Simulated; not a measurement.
Results of a calculation; reference values are marked as such.
Trend from Fe+ to Hs+: ionisation energy by Delta-SCF between NIST ground configurations, and size. Code: a radial shooting solver on a logarithmic mesh with Libxc functionals. Model: scalar-relativistic Kohn-Sham, PBE, spin-polarised, spherical densities, point nucleus; open shells are filled with parallel spins first (spin-orbit coupling, left out, can overturn this in heavy ions).

Fe+: configuration [Ar] 3d6 4s1; IE (eV) 16.862; NIST (eV) 16.199; kind exp.; r at 0.001 e/bohr^3 (bohr) 3.84
Ru+: configuration [Kr] 4d7; IE (eV) 16.717; NIST (eV) 16.8; kind semi-emp.; r at 0.001 e/bohr^3 (bohr) 3.82
Os+: configuration [Xe] 4f14 5d6 6s1; IE (eV) 17.718; NIST (eV) 17; kind semi-emp.; r at 0.001 e/bohr^3 (bohr) 4.13
Hs+: configuration [Rn] 5f14 6d5 7s2; IE (eV) 17.907; NIST (eV) 18.2; kind semi-emp.; r at 0.001 e/bohr^3 (bohr) 4.29

Reference values: NIST Atomic Spectra Database (exp. = measured, semi-emp. = semi-empirical, theory = theoretical value adopted there). Open shells are spherical and high-spin; term and fine-structure splittings are not resolved. Spin-orbit splitting is averaged out at the scalar-relativistic level.

Timing: 8 timed runs behind this needed 0.19 to 0.52 s of wall time each (median 0.34 s), on one thread (processor not recorded).
